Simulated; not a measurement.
Consider the formal exchange of groups at the Se–C bond: `C#C[Se]C` + `CCCS` → `C#C[SeH]` + `CC(C)CS`.

Computed with an electronic-structure code on PBE0-D4/def2-TZVP structures; ΔE is electronic, products minus reactants. CBS: MP2 limit from def2 TZ/QZ plus the TZ coupled-cluster correction, frozen cores. For Se outer-core shells are correlated without core-valence functions, which leaves a few kJ/mol of doubt a bond. Scalar relativity is left out up to krypton. Each species was taken in one conformer, which may not be the lowest.

```
   species  CCSD(T)/CBS(def2) energy (Eh)
`C#C[Se]C`                    -2517.18965
    `CCCS`                     -516.75202
`C#C[SeH]`                    -2477.92583
 `CC(C)CS`                     -556.01560
```

Problem. Work out ΔE.

Solution. ΔE = (-2477.92583) + (-556.01560) − (-2517.18965) − (-516.75202) = 0.00024 Eh = +0.6 kJ/mol.

Largest T1 diagnostic among the species: 0.011.

Wall times of runs on species here: PBE0-D4/def2-TZVP vibrational analysis (2 runs), 39 s to 2.3 min each. They ran on 2 threads of AMD EPYC 7B13 or Arm Neoverse V1. Shared hosts; development build.
